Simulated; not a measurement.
Pt2+, configuration [Xe] 4f14 5d8 (the NIST ground configuration). Method: Dirac Kohn-Sham, PBE, spin-unpolarised, spherical densities, point nucleus; open shells fill j = l - 1/2 first; computed with a radial shooting solver on a logarithmic mesh with Libxc functionals.

Normalised radial functions P(r) = r R(r) (large component), r in bohr:

```
   r/bohr * 4f7/2 (the largest magnitude, 1.42, reaches the edge; | marks zero)
0.0008743 *
 0.001018 *
 0.001185 *
 0.001379 *
 0.001606 *
  0.00187 *
 0.002194 *
 0.002554 *
 0.002973 *
 0.003461 *
  0.00403 *
 0.004691 *
 0.005461 *
 0.006358 *
 0.007401 *
 0.008616 *
  0.01003 *
  0.01168 *
  0.01359 *
  0.01583 *
  0.01842 *
  0.02145 *
  0.02517 *
   0.0293 *
  0.03411 *
  0.03971 |*
  0.04623 |*
  0.05382 | *
  0.06266 | *
  0.07294 |   *
  0.08492 |     *
  0.09886 |       *
   0.1151 |           *
    0.134 |                *
    0.156 |                      *
   0.1816 |                            *
   0.2114 |                                    *
   0.2461 |                                           *
   0.2888 |                                                 *
   0.3362 |                                                     *
   0.3914 |                                                      *
   0.4556 |                                                    *
   0.5304 |                                                *
   0.6175 |                                          *
   0.7189 |                                  *
   0.8369 |                          *
   0.9743 |                   *
    1.134 |            *
     1.32 |       *
    1.537 |    *
    1.789 |  *
    2.083 |*
    2.425 |*
    2.823 *
    3.313 *
    3.857 *
     4.49 *
    5.227 *
    6.086 *
    7.085 *
    8.248 *
    9.601 *
```

4f7/2: eigenvalue -89.122 eV, 0 radial nodes, <r> = 0.520 bohr, 90 % of the charge inside 0.839 bohr.

Cost: the calculation behind this took 0.27 s (wall time) on one thread (processor not recorded).
